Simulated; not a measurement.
Species: Rn IV. Configuration: [Hg] 6p3 (the NIST ground configuration). All-electron calculation, Dirac Kohn-Sham, PBE, spin-unpolarised, spherical densities, finite nucleus; open shells fill j = l - 1/2 first; Fermi nuclear charge, rms radius 5.6915 fm. Program: a radial shooting solver on a logarithmic mesh with Libxc functionals.

Unscreened Slater integrals over Kohn-Sham orbitals (eV). Large and small components are both included.

F0(6p3/2,6p3/2): 10.963
F2(6p3/2,6p3/2): 6.0373
F0(6p3/2,6p1/2): 11.484
G2(6p3/2,6p1/2): 6.0870
F0(6p3/2,6s1/2): 12.041
G1(6p3/2,6s1/2): 7.2830
F0(6p3/2,5d5/2): 13.360
F2(6p3/2,5d5/2): 4.3916
G1(6p3/2,5d5/2): 1.4410
G3(6p3/2,5d5/2): 1.3280
F0(6p1/2,6p1/2): 12.129
F0(6p1/2,6s1/2): 12.834
G1(6p1/2,6s1/2): 8.7531
F0(6p1/2,5d5/2): 14.572
G3(6p1/2,5d5/2): 1.9448
F0(6s1/2,6s1/2): 13.728
F0(6s1/2,5d5/2): 16.105
G2(6s1/2,5d5/2): 3.2174
F0(5d5/2,5d5/2): 22.568
F2(5d5/2,5d5/2): 11.924
F4(5d5/2,5d5/2): 8.0489

The run behind this needed 0.18 s on one thread (processor not recorded).
